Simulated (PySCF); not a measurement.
Spectra and structures to be paired. Level of theory: PySCF, TDDFT CAM-B3LYP/def2-SVPD, vertical, gas phase, core orbitals frozen in the response. Geometries: PBE0-D3(BJ)/def2-SVP; one conformer of each isolated species. Triplets are in the Tamm–Dancoff approximation. Atoms past krypton carry core potentials; spin–orbit coupling is left out.

A. `C=CC1CCC1`
B. `CC(C)(C)CC(Cl)(Cl)Cl`
C. `C[Si](Cl)(Cl)Cl`
D. `CS[BH-]1[PH2+][BH2-][PH2+]1`
E. `[O+]#[C-]->[Ag][Br]`

Lowest singlet levels (six at most, fewer where fewer were computed) with oscillator strengths:

1. 6.48 eV (f 0.000); 6.76 eV (f 0.008); 6.81 eV (f 0.009); 6.98 eV (f 0.005); 7.19 eV (f 0.006); 7.33 eV (f 0.008); T1 5.84 eV
2. 4.32 eV (f 0.000); 4.36 eV (f 0.000 summed over 2 states); 4.80 eV (f 0.174); 4.83 eV (f 0.058 summed over 2 states); 5.69 eV (f 0.105 summed over 2 states); 6.55 eV (f 0.000 summed over 2 states); T1 4.20 eV
3. 7.79 eV (f 0.000); 8.10 eV (f 0.069 summed over 2 states); 8.19 eV (f 0.102); 8.59 eV (f 0.115 summed over 2 states); 8.81 eV (f 0.000); 8.96 eV (f 0.011 summed over 2 states); T1 7.34 eV
4. 7.20 eV (f 0.532); 7.26 eV (f 0.060); 7.50 eV (f 0.000); 7.81 eV (f 0.000); 7.87 eV (f 0.006); 8.18 eV (f 0.001); T1 4.31 eV
5. 5.08 eV (f 0.007); 5.29 eV (f 0.001); 5.46 eV (f 0.013); 6.01 eV (f 0.027); 6.31 eV (f 0.032); 6.42 eV (f 0.039); T1 4.89 eV

Question: Which spectrum belongs to which structure?

Answer: 1 = B, 2 = E, 3 = C, 4 = A, 5 = D.
- A: S1 at 7.20 eV, HOMO→LUMO (95%); Löwdin shares by element: HOMO carbon 81% or more (atoms not listed hold the other 19%); LUMO carbon 60% or more, hydrogen 11% or more (atoms not listed hold the other 30%); HOMO -8.59 and LUMO 1.30 eV; point group Cs, 2 of its 6 listed states under f = 0.0005.
- B: S1 at 6.48 eV, HOMO→LUMO (85%); Löwdin shares by element: HOMO chlorine 97%; LUMO chlorine 74%, carbon 22% or more; HOMO -10.05 and LUMO 0.31 eV.
- C: S1 at 7.79 eV, HOMO→LUMO (70%), HOMO→LUMO+1 (21%); Löwdin shares by element: HOMO chlorine 100%; LUMO chlorine 59%, silicon 26% (atoms not listed hold the other 16%); HOMO -10.61 and LUMO 0.53 eV.
- D: S1 at 5.08 eV, HOMO→LUMO (86%); Löwdin shares by element: HOMO sulfur 64%, carbon 9%, boron 9% or more, phosphorus 8% or more; LUMO phosphorus 33%, boron 14% or more, hydrogen 13% or more (atoms not listed hold the other 39%); HOMO -7.35 and LUMO 0.42 eV.
- E: S1 at 4.32 eV, HOMO-1/HOMO→LUMO/LUMO+1 (≥87%); for S1 the Löwdin share of silver is 8% in HOMO and 22% in LUMO; HOMO -8.52 and LUMO -1.70 eV; point group C∞v, 5 of its 10 listed states under f = 0.0005.

A slash joins orbitals within 0.01 eV of each other, whose weights are summed (≥ marks a lower bound).

Timing: 5 timed runs behind this (TDDFT CAM-B3LYP/def2-SVPD; inputs of 4 to 20 atoms) needed 48 s to 14 min of wall time each (median 91 s), on one thread (processor not recorded).
